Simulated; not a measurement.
The numbers below are computed, except where a source is named.
U4+, 88 electrons, occupied as [Rn] 5f2 (the NIST ground configuration).

Level of theory: Dirac Kohn-Sham, LDA (Slater exchange, Perdew-Wang correlation), spin-unpolarised, spherical densities, point nucleus; open shells fill j = l - 1/2 first (a radial shooting solver on a logarithmic mesh with Libxc functionals).

Energy parts (eV):
part                       energy
total                  -763720.95
kinetic                 937050.65
electron-nucleus      -1969711.15
Hartree                 281544.18
exchange-correlation    -12604.63

Orbitals (lengths in bohr, moments of r in powers of bohr; r(max) is where P^2 peaks; r(90%) holds 90 % of the orbital's charge):
orbital  occ.  eigenvalue (eV)      <r^2>    r(max)  r(90%)
1s1/2       2        -115788.0  0.0002616  0.008117  0.0253
2s1/2       2        -21656.57   0.003856   0.04855  0.0894
2p1/2       2        -20884.35   0.002658   0.03464  0.0775
2p3/2       4        -17058.53   0.003823   0.04359  0.0911
3s1/2       2        -5495.027    0.02496    0.1370   0.217
3p1/2       2        -5144.356    0.02242    0.1269   0.209
3p3/2       4        -4262.947    0.02855    0.1447   0.235
3d3/2       4        -3707.664    0.02142    0.1112   0.210
3d5/2       6        -3528.817    0.02305    0.1159   0.217
4s1/2       2        -1427.859     0.1158    0.3050   0.459
4p1/2       2        -1270.120     0.1156    0.3009   0.462
4p3/2       4        -1040.041     0.1433    0.3356   0.513
4d3/2       4        -788.8181     0.1427    0.3232   0.521
4d5/2       6        -746.5210     0.1515    0.3332   0.537
4f5/2       6        -416.0976     0.1453    0.2831   0.546
4f7/2       8        -405.0757     0.1496    0.2875   0.554
5s1/2       2        -347.3703     0.4974    0.6336   0.942
5p1/2       2        -286.0409     0.5407    0.6520   0.988
5p3/2       4        -231.1706     0.6708    0.7243    1.10
5d3/2       4        -141.4495     0.8497    0.7832    1.26
5d5/2       6        -133.2847     0.9051    0.8069    1.30
5f5/2       2         -40.2204      2.064     1.034    2.07
5f7/2       0         -39.2447      2.148     1.053    2.11
6s1/2       2         -84.0835      2.323     1.339    2.04
6p1/2       2         -65.6758      2.830     1.453    2.27
6p3/2       4         -55.6990      3.560     1.631    2.54
6d3/2       0         -33.3999      5.936     2.053    3.32
6d5/2       0         -32.3472      6.282     2.118    3.41
6f5/2       0         -15.2613      18.22     3.642    5.84
6f7/2       0         -15.1401      18.58     3.685    5.89
7s1/2       0         -30.4286      10.08     2.871    4.21
7p1/2       0         -24.9563      12.69     3.216    4.74
7p3/2       0         -22.5033      15.19     3.545    5.17

The highest occupied level is 5f5/2 at -40.220 eV. For comparison, the ionisation energy in NIST's Atomic Spectra Database is 46 eV (theoretical). In exact Kohn-Sham theory the highest level is minus the ionisation energy, but local and semilocal functionals leave it too shallow, through self-interaction and a potential that decays too fast; potentials with the right tail come closer. Summed over all electrons, <r^2> = 47.31 bohr^2, which gives a Langevin (diamagnetic) susceptibility term of -37.5 x 10^-6 cm^3/mol. The density falls to 0.001 e/bohr^3 at r = 3.44 bohr.

Beside tabulated values, note that spin-unpolarised runs miss the spin-polarisation part of the exchange energy of open shells.

Time and hardware: the calculation behind this took 0.34 s of wall time on one thread (processor not recorded).
